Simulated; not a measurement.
Values are calculated unless marked as measured or tabulated.
Mean orbital radii <r> (bohr) of the plutonium ion Pu2+, [Rn] 5f6, at several levels of relativity; Dirac values are averaged over j with weights 2j + 1. Spin-unpolarised spherical Kohn-Sham, BLYP, point nucleus unless stated (finite: rms radius 5.8948 fm), a radial shooting solver on a logarithmic mesh with Libxc functionals. A level marked "c x" has the speed of light scaled by that factor and shares open shells by 2j + 1; other Dirac levels either fill j = l - 1/2 first or share by 2j + 1.

| shell | non-rel. | scalar-rel., finite nucleus | Dirac, 2j+1 shares | Dirac, c x 3 | change of magnitude, last against first (%) |
|---|---|---|---|---|---|
| 3p | 0.1585 | 0.1479 | 0.1462 | 0.1572 | -0.81 |
| 3d | 0.1372 | 0.1347 | 0.1346 | 0.1369 | -0.22 |
| 4s | 0.3555 | 0.3094 | 0.3089 | 0.3509 | -1.30 |
| 4p | 0.3545 | 0.3341 | 0.3317 | 0.3521 | -0.67 |
| 4d | 0.3499 | 0.3462 | 0.3464 | 0.3494 | -0.13 |
| 4f | 0.3350 | 0.3405 | 0.3410 | 0.3356 | +0.16 |
| 5s | 0.7303 | 0.6394 | 0.6396 | 0.7213 | -1.24 |
| 5p | 0.7603 | 0.7209 | 0.7171 | 0.7558 | -0.60 |
| 5d | 0.8429 | 0.8436 | 0.8453 | 0.8429 | -0.01 |
| 6s | 1.653 | 1.417 | 1.419 | 1.630 | -1.39 |
| 6p | 1.867 | 1.766 | 1.757 | 1.856 | -0.59 |
| 5f | 1.246 | 1.390 | 1.399 | 1.258 | +1.04 |

Time and hardware: 4 timed runs behind this took 0.19 to 0.3 s of wall time each, on one thread of Arm Neoverse N1. The hosts were shared with other jobs.
